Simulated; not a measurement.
CH$_{8}$BNSi, SMILES `BN(C)[SiH3]`. Charge 0, multiplicity 1.

Cartesian coordinates in Å:
```
B 0.307 1.293 0.964
N -0.034 0.196 0.172
C -1.385 -0.351 0.153
Si 1.128 -0.610 -0.861
H 1.431 1.704 0.943
H -0.533 1.804 1.652
H -2.024 0.222 0.826
H -1.815 -0.309 -0.853
H -1.392 -1.397 0.475
H 1.225 -2.043 -0.468
H 2.441 0.056 -0.734
H 0.650 -0.564 -2.270
```

(1) What are the harmonic wavenumbers in cm⁻¹ at PBE0-D4/def2-TZVP (finite differences of forces, unscaled)? (An estimate is asked.)

(2) Is this a minimum?

(3) Give the ideal-gas thermochemistry at 298.15 K and 1 bar (rigid rotor, harmonic oscillator; point group Cs, symmetry number 1).

(4) Rotational constants (cm⁻¹)?

Answers

(1) Computed: 108, 144, 263, 264, 372, 506, 679, 695, 714, 923, 932, 948, 968, 1005, 1053, 1148, 1202, 1223, 1413, 1460, 1488, 1505, 2213, 2218, 2271, 2562, 2645, 3031, 3088, 3140.

(2) Yes, all 30 modes are real.

(3) Zero-point energy 240.4 kJ/mol; H(298) − E = 259.5 kJ/mol; entropy 321.7 J/(mol·K), of which translation 162.4, rotation 105.8, vibration 53.6; G(298) − E = 163.6 kJ/mol.

(4) 0.2925, 0.1583, 0.1087.

Wall-clock times of runs on this molecule (12 atoms): PBE0-D4/def2-TZVP relaxation, 52 s; PBE0-D4/def2-TZVP vibrational analysis, 3.8 min. They ran on 2 threads (processor not recorded). The program was a development build.
